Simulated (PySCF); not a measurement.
EPR parameters of C7H13

Species: C7H13 (doublet state).
SMILES with atom numbers: `[CH3:1][CH2:2]/[CH:3]=[C:4]\[CH:5]([CH3:6])[CH3:7]` (hydrogens: H8, H9, H10 on C1; H11, H12 on C2; H13 on C3; H14 on C5; H15, H16, H17 on C6; H18, H19, H20 on C7)

Geometry (GFN2-xTB, Å), atoms numbered from 1 in this order:
```
atom  x, y, z in Å
C1     2.6570   -0.7513   -0.6714
C2     1.5324    0.2630   -0.8402
C3     1.1133    0.8372    0.5085
C4    -0.0640    0.8183    1.0435
C5    -1.4553    0.3962    0.8871
C6    -2.0660    0.9351   -0.4159
C7    -1.5636   -1.1329    0.9577
H8     2.3300   -1.5776   -0.0436
H9     3.5249   -0.2895   -0.2055
H10    2.9566   -1.1500   -1.6391
H11    1.8708    1.0893   -1.4718
H12    0.6778   -0.2095   -1.3240
H13    1.9425    1.2981    1.0380
H14   -2.0414    0.8121    1.7209
H15   -3.1237    0.6828   -0.4626
H16   -1.9609    2.0161   -0.4669
H17   -1.5661    0.5007   -1.2781
H18   -1.1551   -1.4992    1.8964
H19   -1.0090   -1.5885    0.1410
H20   -2.6052   -1.4397    0.8871
```

The hyperfine couplings belong to this conformer and change with its torsions.

Method used: PySCF 2.14.0, UKS B3LYP, pcH-1 on C H, non-relativistic, mean-field spin-orbit, GIAO. One conformer (not necessarily the lowest) at the GFN2-xTB geometry, without solvent, vibrations or thermal averaging. The geometry wasn't refined by DFT: couplings that depend on bond lengths, twists or pyramidal angles can differ widely from those at the functional's own minimum. The SCF solution wasn't tested for stability.

```
g1, g2, g3                      : 2.00167, 2.00218, 2.00271
g_iso                           : 2.00218
Form of g                       : rhombic: the two nearest values differ by 49 % of g3 − g1
⟨S²⟩                            : 0.7585 (exact 0.7500)
α and β electrons               : 28, 27
HOMO–LUMO gap, α and β orbitals : 5.98, 5.21 eV
Total energy                    : -274.51263 Eh
Basis functions                 : 305
```

Isotropic coupling and dipolar principal values T1 to T3, in MHz; ρ(0) is the spin density at the nucleus:

| atom | isotope | a_iso | T1 | T2 | T3 | Mulliken spin population | ρ(0) (bohr⁻³) |
| --- | --- | --- | --- | --- | --- | --- | --- |
| C1 | 13C | -6.0 | -0.6 | -0.5 | 1.1 | 0.00 | -0.0054 |
| C2 | 13C | 84.7 | -8.5 | -7.7 | 16.3 | 0.08 | 0.0754 |
| C3 | 13C | -17.0 | -17.9 | 2.0 | 15.9 | -0.16 | -0.0152 |
| C4 | 13C | 244.6 | -81.8 | -61.4 | 143.1 | 1.00 | 0.2176 |
| C5 | 13C | 6.6 | -5.2 | -3.5 | 8.7 | -0.04 | 0.0059 |
| C6 | 13C | 30.1 | -3.2 | -2.9 | 6.1 | 0.02 | 0.0268 |
| C7 | 13C | 16.0 | -2.2 | -1.7 | 3.9 | 0.01 | 0.0142 |
| H8 | 1H | 2.0 | -1.5 | -1.1 | 2.7 | 0.00 | 0.0004 |
| H9 | 1H | 0.0 | -1.4 | -0.8 | 2.2 | 0.00 | 0.0000 |
| H10 | 1H | 5.4 | -1.1 | -0.6 | 1.7 | 0.00 | 0.0012 |
| H11 | 1H | -6.7 | -4.2 | -1.7 | 5.9 | 0.00 | -0.0015 |
| H12 | 1H | -6.3 | -5.9 | -1.3 | 7.2 | 0.00 | -0.0014 |
| H13 | 1H | 120.4 | -6.2 | -5.3 | 11.6 | 0.05 | 0.0269 |
| H14 | 1H | 93.5 | -7.2 | -5.8 | 13.0 | 0.03 | 0.0209 |
| H15 | 1H | 7.8 | -2.6 | -1.5 | 4.0 | 0.01 | 0.0017 |
| H16 | 1H | -1.2 | -3.8 | -2.2 | 6.0 | 0.00 | -0.0003 |
| H17 | 1H | -2.5 | -3.7 | -2.1 | 5.8 | 0.00 | -0.0006 |
| H18 | 1H | -1.3 | -3.6 | -2.5 | 6.1 | 0.00 | -0.0003 |
| H19 | 1H | -1.9 | -3.3 | -2.4 | 5.7 | 0.00 | -0.0004 |
| H20 | 1H | 3.6 | -2.2 | -1.6 | 3.7 | 0.00 | 0.0008 |

Largest spin populations (Mulliken): C4 (+1.00), C3 (-0.16) and C2 (+0.08). No atom but C4 exceeds +0.15. The positive populations add up to 1.21 and the negative ones to -0.21, together 2S = 1.

Axes: g1 points within 10° of the C4–C5 bond and g2 points within 13° of the C2–C3 bond.

Under fast tumbling the dipolar parts average out, and these isotropic splittings remain: 1 × 1H (H13, I = 1/2, 2 lines) with 4.30 mT, 1 × 1H (H14, I = 1/2, 2 lines) with 3.34 mT, 2 × 1H (H11/H12, I = 1/2, 3 lines) with 0.23 mT and 3 × 1H (H8/H9/H10, I = 1/2, 4 lines) with 0.09 mT.

Means are taken over nuclei equivalent by connectivity, which assumes that they swap fast. The three 1H nuclei of mean +2.4 MHz run from 0.0 to 5.4 MHz in the frozen geometry.

The 13C coupling of C4 (244.6 MHz) shows only in satellite lines or after enrichment, since that isotope makes up about 1.07 % of natural carbon.

Time and hardware: the PySCF run behind this (20 atoms in its input) took 83 s of wall time on one thread of Arm Neoverse V1, with a peak memory of 0.97 GiB. The host was shared with other jobs, which can slow a run.
